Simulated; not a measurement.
`CBC=O` + silanol → `O=CBO[SiH3]` + CH₄ at 700 K and 1 bar (ligand exchange at a B–C bond).

Program: an electronic-structure code. Geometries: PBE0-D4/def2-TZVP. ΔE: electronic, gas phase. CCSD(T)/CBS adds triple-zeta CCSD(T) − MP2 to the extrapolated MP2 energy (def2 sets, frozen cores). This one scheme is used for every species. One conformer a species, not always the lowest.

```
      species  CCSD(T)/CBS energy (Eh)  H − E (kJ/mol)  S (J/(mol·K))
      `CBC=O`               -179.04425           236.0          403.2
    `O[SiH3]`               -366.69042           144.6          321.6
`O=CBO[SiH3]`               -505.32779           237.4          444.1
          CH₄                -40.46206           145.9          224.0
```

H − E and S are ideal-gas, rigid-rotor, harmonic terms from PBE0-D4/def2-TZVP, for one conformer and one mirror image of each species. 1 Eh = 2625.50 kJ/mol, R = 8.31446 J/(mol·K).

Question: By hand: ΔE, ΔH, ΔS and ΔG.

Answer: ΔE = (-505.32779) + (-40.46206) − (-179.04425) − (-366.69042) = -0.05518 Eh = -144.9 kJ/mol. Δ(H − E) = 237.4 + 145.9 − 236.0 − 144.6 = 2.7, so ΔH = -142.2 kJ/mol. ΔS = 444.1 + 224.0 − 403.2 − 321.6 = -56.7 J/(mol·K). ΔG = -142.2 − 700 × (-56.7)/1000 = -102.5 kJ/mol.

Question: By hand: the equilibrium constant, and the temperature at which ΔG would vanish if ΔH and ΔS stayed fixed.

Answer: log₁₀ K = −ΔG/(RT ln 10) = 7.6. ΔG = 0 at ΔH/ΔS = 2508 K, far beyond where these terms or the molecules hold.

ΔH outweighs TΔS. A doubt of 5 kJ/mol in ΔE shifts log₁₀ K by 0.4 here. Other conformers and mirror images would add mixing entropy, several J/(mol·K) or more a flexible species. These are equilibria of isolated gas molecules and say nothing of rates. Largest T1 diagnostic: 0.016 (customary marks: 0.02 for closed shells, 0.045 for open ones).

Wall-clock times of runs on species here (5 to 10 atoms): PBE0-D4/def2-TZVP relaxation (4 runs), 0.85 s to 2.2 min each; PBE0-D4/def2-TZVP vibrational analysis (4 runs), 1.7 s to 5.1 min each. They ran on 2 to 4 threads of AMD EPYC 7571 (where recorded). Some hosts were shared, so the times are rough. The program was a development build.
